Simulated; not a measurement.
Consider the isomerisation: `COB[SiH2][SiH3]` → `[SiH3]BOC[SiH3]`.

Computed with an electronic-structure code on PBE0-D4/def2-TZVP structures; ΔE is electronic, products minus reactants. CCSD(T)/CBS is the MP2 limit (def2-TZVPP, def2-QZVPP) plus CCSD(T) − MP2 in def2-TZVPP, frozen cores. Functionals use def2-TZVPP. Each species was taken in one conformer, which may not be the lowest.

Question: Is it downhill or uphill in electronic energy at CCSD(T)/CBS, and by how much? (Best estimate.)

Answer: the program gave: Uphill: ΔE = +31.6 kJ/mol.

Question: What do these levels give: PBE-D4, ωB97X-V, HF/def2-TZVPP, CCSD/def2-TZVPP, CCSD(T)/def2-TZVPP, CCSD/CBS(def2)? (An estimate is asked.)

Answer: the program gave: PBE-D4 40.1, ωB97X-V 31.7, HF/def2-TZVPP 32.1, CCSD/def2-TZVPP 31.7, CCSD(T)/def2-TZVPP 31.6, CCSD/CBS(def2) 31.6 kJ/mol.

Largest T1 diagnostic among the species: 0.015.

Wall-clock times of runs on species here: CCSD(T)/def2-TZVPP single point (2 runs), 16 to 18 min each. They ran on 4 threads of Arm Neoverse V1 or Arm Neoverse V2. Shared hosts; development build.
